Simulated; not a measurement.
The same redistribution along the group Mg, Zn, Cd.

Gas-phase electronic energies from the program, PBE0-D4/def2-TZVP geometries. CBS: MP2 limit from def2 TZ/QZ plus the TZ coupled-cluster correction, frozen cores. def2 core potentials past Kr. For Cd, Mg outer-core shells are correlated without core-valence functions, which leaves a few kJ/mol of doubt a bond. Scalar relativity is left out up to krypton. Each species was taken in one conformer, which may not be the lowest.

Order these by ΔE at CCSD(T)/CBS, lowest first. (Best estimate.)
A. `C[S][Mg][F]` + `CSC([SiH3])S` → `C[S][Mg][S]C` + `FC([SiH3])S`
B. `C[S][Cd][F]` + `CSC([SiH3])S` → `C[S][Cd][S]C` + `FC([SiH3])S`
C. `C[S][Zn][F]` + `CSC([SiH3])S` → `C[S][Zn][S]C` + `FC([SiH3])S`

B (+0.15 eV), C (+0.45 eV), A (+1.23 eV).

Largest T1 diagnostic: 0.015, for `C[S][Zn][F]`.

Wall-clock times of runs on species here: PBE0-D4/def2-TZVP vibrational analysis (6 runs), 46 s to 2.3 min each. They ran on 2 to 4 threads of various AMD EPYC, Arm Neoverse and Intel Xeon processors (where recorded), plus one NVIDIA H100 GPU for one of the runs. Some shared hosts and GPUs; development build.
